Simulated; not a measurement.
Values are calculated unless marked as measured or tabulated.
Species: Lr I. Configuration: [Rn] 5f14 7s2 7p0.5 6d0.5 (fractional occupations, a model configuration).

Level of theory: scalar-relativistic Kohn-Sham, exchange-only B88, spin-polarised, spherical densities, point nucleus; open shells are filled with parallel spins first (spin-orbit coupling, left out, can overturn this in heavy ions) (a radial shooting solver on a logarithmic mesh with Libxc functionals).

Energy parts (eV):
total: -1021651.54
kinetic: 1280418.28
electron-nucleus: -2659487.01
Hartree: 373155.89
exchange: -15738.70

Orbitals (lengths in bohr, moments of r in powers of bohr; <r^-3> diverges for s and p1/2; r(max) is where P^2 peaks):
| orbital | occ. | eigenvalue (eV) | <r^2> | r(max) | <r^-3> |
|---|---|---|---|---|---|
| 1s up | 1 | -154363.2 | 0.0001855 | 0.006451 | - |
| 1s down | 1 | -154363.2 | 0.0001855 | 0.006451 | - |
| 2s up | 1 | -30202.88 | 0.002731 | 0.04001 | - |
| 2s down | 1 | -30202.88 | 0.002731 | 0.04001 | - |
| 2p up | 3 | -23829.61 | 0.002641 | 0.03566 | 78280 |
| 2p down | 3 | -23829.61 | 0.002641 | 0.03566 | 78280 |
| 3s up | 1 | -7887.969 | 0.01760 | 0.1145 | - |
| 3s down | 1 | -7887.970 | 0.01760 | 0.1145 | - |
| 3p up | 3 | -6165.572 | 0.02000 | 0.1206 | 19880 |
| 3p down | 3 | -6165.573 | 0.02000 | 0.1206 | 19880 |
| 3d up | 5 | -4947.358 | 0.01685 | 0.09921 | 1956 |
| 3d down | 5 | -4947.356 | 0.01685 | 0.09921 | 1956 |
| 4s up | 1 | -2136.003 | 0.07943 | 0.2538 | - |
| 4s down | 1 | -2136.000 | 0.07943 | 0.2538 | - |
| 4p up | 3 | -1577.442 | 0.09659 | 0.2777 | 5542 |
| 4p down | 3 | -1577.439 | 0.09659 | 0.2777 | 5542 |
| 4d up | 5 | -1113.166 | 0.1042 | 0.2801 | 507.6 |
| 4d down | 5 | -1113.164 | 0.1042 | 0.2801 | 507.6 |
| 4f up | 7 | -652.7734 | 0.09724 | 0.2385 | 117.9 |
| 4f down | 7 | -652.7715 | 0.09724 | 0.2385 | 117.9 |
| 5s up | 1 | -499.9723 | 0.3190 | 0.5132 | - |
| 5s down | 1 | -499.9680 | 0.3190 | 0.5132 | - |
| 5p up | 3 | -319.4188 | 0.4181 | 0.5788 | 1469 |
| 5p down | 3 | -319.4176 | 0.4181 | 0.5788 | 1469 |
| 5d up | 5 | -158.0878 | 0.5595 | 0.6429 | 113.9 |
| 5d down | 5 | -158.0868 | 0.5594 | 0.6429 | 113.9 |
| 5f up | 7 | -11.8631 | 1.214 | 0.7627 | 14.67 |
| 5f down | 7 | -11.8188 | 1.206 | 0.7626 | 14.71 |
| 6s up | 1 | -71.2760 | 1.533 | 1.069 | - |
| 6s down | 1 | -71.2078 | 1.531 | 1.068 | - |
| 6p up | 3 | -30.1095 | 2.585 | 1.317 | 215.5 |
| 6p down | 3 | -29.9439 | 2.572 | 1.316 | 216.7 |
| 6d up | 0.5 | -1.6298 | 13.50 | 2.116 | 4.182 |
| 6d down | 0 | -1.1402 | 12.76 | 2.083 | 4.482 |
| 7s up | 1 | -5.4993 | 13.50 | 2.878 | - |
| 7s down | 1 | -4.9283 | 13.23 | 2.852 | - |
| 7p up | 0.5 | -1.3215 | 39.56 | 4.580 | 9.482 |

The highest occupied level is 7p up at -1.321 eV. Spin moment in Bohr magnetons: 1.

Run on one thread of a shared host, so times are rough (Arm Neoverse N1): 0.61 s of CPU time, 0.61 s wall, 16 iterations on 2728 mesh points.
